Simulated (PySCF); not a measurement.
# From orbital energies to the Hartree-Fock energy

System: CHO2, charge -1, singlet, at a GFN2-xTB geometry. Level: PySCF with HF/6-31G*. Sums are taken with unrounded values, so a last digit can differ.

Occupied orbital energies (Eh, each doubly occupied): -20.26181, -20.26177, -11.10601, -1.14450, -1.04658, -0.51404, -0.40671, -0.36722, -0.32814, -0.18313, -0.16204, -0.15494. One-electron energy -390.96570 Eh, nuclear repulsion 63.24007 Eh.

Question: Work out the total energy, and say why twice the sum of orbital energies isn't the electronic energy.

Answer: Twice the sum of the occupied levels is -111.87374 Eh. It holds the one-electron energy once and the electron-electron energy twice, since each pair is counted from both sides: 2Σε = E1 + 2 E2. So E2 = (-111.87374 - (-390.96570))/2 = 139.54598 Eh, and E = E1 + E2 + E_nuc = -188.17965 Eh. PySCF's converged energy is -188.17965 Eh.
